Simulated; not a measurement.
Consider the hydrogenolysis of a B–C bond: `C=C(C)BC` + H₂ → `BC(=C)C` + CH₄.

Isolated molecules relaxed with PBE0-D4/def2-TZVP; ΔE leaves out vibrations. CCSD(T)/CBS adds triple-zeta CCSD(T) − MP2 to the extrapolated MP2 energy (def2 sets, frozen cores). This one scheme is used for every species. Functionals use def2-TZVPP. B3LYP here is the variant with VWN-RPA as its local correlation; programs differ in this. Each species was taken in one conformer, which may not be the lowest.

CCSD(T)/CBS gives -0.17 eV.

Problem. Another level gave -0.19 eV. Which?
A. HF/def2-TZVPP
B. B3LYP-D4/def2-TZVPP
C. PBE0-D4/def2-TZVPP
D. B2PLYP/def2-TZVPP

Solution. B. B3LYP-D4 -0.19, PBE0-D4 -0.15, B2PLYP -0.24, HF/def2-TZVPP -0.43 eV.

Largest T1 diagnostic among the species: 0.010.

The D4 term adds +0.08 eV with B3LYP and +0.05 eV with PBE0; it sums over pairs of atoms, weighted by their polarisabilities, and B3LYP, whose exchange is more repulsive, gets the larger term. In def2-TZVPP, CCSD(T) changes the Hartree–Fock value by +0.24 eV (the triples alone add +0.04 eV) and MP2 changes it by +0.28 eV.

CCSD(T)/CBS has its own doubt, a few kJ/mol and more with outer-core shells, so smaller differences from it don't rank the levels.

Wall-clock times of runs on species here (2 to 14 atoms): PBE0-D4/def2-TZVPP single point (4 runs), 0.05 to 2.5 s each; CCSD(T)/def2-TZVPP single point (4 runs), 0.1 s to 3 min each. They ran on 2 to 4 threads of Arm Neoverse V2 (where recorded). Some hosts were shared, so the times are rough. The program was a development build.
